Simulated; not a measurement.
The numbers below are computed, except where a source is named.
Trend from Hf3+ to Rn3+: ionisation energy by Delta-SCF between NIST ground configurations, and size. Code: a radial shooting solver on a logarithmic mesh with Libxc functionals. Model: scalar-relativistic Kohn-Sham, PBEsol, spin-polarised, spherical densities, point nucleus; open shells are filled with parallel spins first (spin-orbit coupling, left out, can overturn this in heavy ions).

| species | configuration | IE (eV) | NIST (eV) | kind | -e(HOMO) (eV) | outermost | <r> outermost (bohr) |
|---|---|---|---|---|---|---|---|
| Hf3+ | [Xe] 4f14 5d1 | 33.050 | 33.37 | semi-emp. | 27.523 (5d) | 5d | 1.93 |
| Ta3+ | [Xe] 4f14 5d2 | 35.656 | 35 | theory | 29.882 (5d) | 5d | 1.83 |
| W3+ | [Xe] 4f14 5d3 | 38.157 | 38.2 | semi-emp. | 32.145 (5d) | 5d | 1.75 |
| Re3+ | [Xe] 4f14 5d4 | 40.577 | 39 | theory | 34.336 (5d) | 5d | 1.67 |
| Os3+ | [Xe] 4f14 5d5 | 42.935 | 41 | theory | 36.472 (5d) | 5d | 1.60 |
| Ir3+ | [Xe] 4f14 5d6 | 41.415 | 40 | theory | 35.109 (5d) | 5d | 1.55 |
| Pt3+ | [Xe] 4f14 5d7 | 44.123 | 43 | theory | 37.550 (5d) | 5d | 1.49 |
| Au3+ | [Xe] 4f14 5d8 | 46.707 | 45 | theory | 39.884 (5d) | 5d | 1.44 |
| Hg3+ | [Xe] 4f14 5d9 | 49.199 | 48.6 | exp. | 42.141 (5d) | 5d | 1.39 |
| Tl3+ | [Xe] 4f14 5d10 | 51.626 | 51.14 | exp. | 44.343 (5d) | 5d | 1.34 |
| Pb3+ | [Xe] 4f14 5d10 6s1 | 42.994 | 42.333 | exp. | 38.051 (6s) | 6s | 2.08 |
| Bi3+ | [Hg] | 45.181 | 45.4 | exp. | 40.087 (6s) | 6s | 2.01 |
| Po3+ | [Hg] 6p1 | 34.880 | 36 | theory | 30.501 (6p) | 6p | 2.35 |
| At3+ | [Hg] 6p2 | 37.849 | 39.650 | semi-emp. | 33.164 (6p) | 6p | 2.25 |
| Rn3+ | [Hg] 6p3 | 40.622 | 37 | theory | 35.684 (6p) | 6p | 2.15 |

Reference values: NIST Atomic Spectra Database (exp. = measured, semi-emp. = semi-empirical, theory = theoretical value adopted there). Open shells are spherical and high-spin; term and fine-structure splittings are not resolved. Spin-orbit splitting is averaged out at the scalar-relativistic level.

Time and hardware: 30 timed runs behind this took 0.22 to 0.26 s of wall time each (median 0.24 s), on one thread (processor not recorded).
